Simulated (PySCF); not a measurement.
Isomers of C9H7N, one GFN2-xTB conformer each. Single-point energies are computed at PBE0/pcSseg-1 (PySCF, gas phase, no added dispersion term), electronic only.

```
           SMILES  GFN2-xTB relative energy (kcal/mol)
   c1ccc2ncccc2c1                                  0.0
   C=Cc1ccccc1C#N                                 41.6
 N#CC#CC1=CCC=CC1                                 77.2
  C=C=CC#Cn1cccc1                                 76.8
N#Cc1ccc2c(c1)CC2                                 36.9
 N#C/C=C\c1ccccc1                                 40.7
```

Conformers: `[CH2:1]=[CH:2][c:3]1[cH:4][cH:5][cH:6][cH:7][c:8]1[C:9]#[N:10]` with C1–C2–C3–C4 15°; `[N:1]#[C:2]/[CH:3]=[CH:4]\[c:5]1[cH:6][cH:7][cH:8][cH:9][cH:10]1` with C3–C4–C5–C6 3°.

Problem. What does PBE0/pcSseg-1 give for the same structures?

Solution. 
| SMILES | PBE0/pcSseg-1 E (Eh) | PBE0/pcSseg-1 (kcal/mol) | GFN2-xTB (kcal/mol) | point group |
| --- | --- | --- | --- | --- |
| c1ccc2ncccc2c1 | -401.40308 | 0.0 | 0.0 | Cs |
| N#C/C=C\c1ccccc1 | -401.35998 | 27.0 | 40.7 | near Cs |
| C=Cc1ccccc1C#N | -401.35699 | 28.9 | 41.6 | C1 |
| N#Cc1ccc2c(c1)CC2 | -401.34649 | 35.5 | 36.9 | Cs |
| N#CC#CC1=CCC=CC1 | -401.28244 | 75.7 | 77.2 | Cs |
| C=C=CC#Cn1cccc1 | -401.23907 | 102.9 | 76.8 | Cs |

Both levels put the same isomer lowest; measured from each level's own lowest isomer, the values differ by up to 26.1 kcal/mol (C=C=CC#Cn1cccc1: 76.8 against 102.9). As drawn, the highest has a C≡C bond, cumulated double bonds and a C=C bond outside aromatic rings, which the lowest lacks. Neighbours under 2.5 kcal/mol apart (N#C/C=C\c1ccccc1 and C=Cc1ccccc1C#N) can change places with a better method, another conformer or zero-point energy.

Problem. Which frontier levels, dipoles and rotational constants go with these structures?

Solution. 
```csv
SMILES,"HOMO (eV, PBE0/pcSseg-1)",LUMO (eV),dipole (D),"A, B, C (MHz)"
c1ccc2ncccc2c1,-6.88,-1.59,2.07,"3197, 1287, 917.6"
N#C/C=C\c1ccccc1,-7.16,-2.19,4.20,"3191, 884.2, 692.6"
C=Cc1ccccc1C#N,-7.21,-1.84,4.47,"1669, 1490, 789.1"
N#Cc1ccc2c(c1)CC2,-7.44,-1.40,5.39,"3895, 903.7, 740.4"
N#CC#CC1=CCC=CC1,-7.26,-1.93,5.94,"4992, 562.7, 508.8"
C=C=CC#Cn1cccc1,-6.30,-0.85,0.97,"5647, 516.8, 475.0"
```

Time and hardware: 6 timed runs behind this (PBE0/pcSseg-1 NMR shielding; inputs of 17 atoms) took 34 to 78 s of wall time each (median 37 s), on one thread of Arm Neoverse N1 (where recorded). Some hosts were shared with other jobs.
